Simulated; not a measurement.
Results of a calculation; reference values are marked as such.
Og, 118 electrons, occupied as [Rn] 5f14 6d10 7s2 7p6 (a chosen configuration; the ground configuration is not known).

Level of theory: scalar-relativistic Kohn-Sham, SCAN, spin-polarised, spherical densities, finite nucleus; meta-GGA in the generalised Kohn-Sham scheme; Fermi nuclear charge, rms radius 6.14 fm (estimated from 0.836 A^(1/3) + 0.57 fm) (a radial shooting solver on a logarithmic mesh with Libxc functionals).

Energy parts (hartree):
| part | energy |
|---|---|
| total | -54165.3912 |
| kinetic | 75595.5281 |
| electron-nucleus | -147834.8146 |
| Hartree | 18830.3180 |
| exchange-correlation | -756.4228 |

Orbitals (lengths in bohr, moments of r in powers of bohr; <r^-3> diverges for s and p1/2):
orbital  occ.  eigenvalue (hartree)  <r^-3>   <1/r>       <r>
1s          2             -8191.421       -   217.4  0.008799
2s          2             -1717.040       -   51.24   0.03705
2p          6             -1234.721  151100   33.79   0.03875
3s          2             -467.4449       -   17.91   0.09755
3p          6             -339.5567   40780   13.27    0.1092
3d         10             -270.4854    3266   11.78    0.1015
4s          2             -138.0870       -   7.757    0.2081
4p          6             -96.79949   12130   6.076    0.2383
4d         10             -70.48700   924.0   5.393    0.2468
4f         14             -47.23417   216.2   5.006    0.2331
5s          2             -38.23100       -   3.683    0.4076
5p          6             -24.35641    3592   2.938    0.4775
5d         10             -14.53468   248.3   2.524    0.5342
6s          2              -8.11452       -   1.733    0.8054
5f         14              -5.72055   45.83   2.116    0.6106
6p          6              -4.12541   813.3   1.322     1.002
6d         10              -1.33834   40.59  0.9975     1.299
7s          2              -1.02070       -  0.7201     1.812
7p          6              -0.27355   91.13  0.4690     2.683

The highest occupied level is 7p at -7.444 eV. The density falls to 0.001 e/bohr^3 at r = 4.76 bohr. The electron density at the nucleus is 7.181e+07 e/bohr^3 (large components only).

Time and hardware: the run behind this needed 0.46 s on one thread (processor not recorded).
